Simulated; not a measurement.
All-electron atom: Pr in [Xe] 4f3 6s1 5d1 (not the ground configuration). Calculated with a radial shooting solver on a logarithmic mesh with Libxc functionals: non-relativistic Kohn-Sham, PBEsol, spin-polarised, spherical densities, point nucleus; open shells are filled with parallel spins first (spin-orbit coupling, left out, can overturn this in heavy ions); relativity is left out, which matters for an element this heavy.

X-ray form factor f0, the Fourier transform of the density (f0(0) = 59):

sin(theta)/lambda (1/angstrom)  f0 (electrons)
0.05                                    57.573
0.1                                     54.463
0.15                                    50.964
0.2                                     47.444
0.25                                    44.077
0.3                                     41.005
0.4                                     35.852
0.5                                     31.692
0.6                                     28.152
0.8                                     22.569
1                                       18.864
1.25                                    15.941
1.5                                     13.721
2                                        9.806

The calculation behind this took 0.24 s on one thread (processor not recorded).
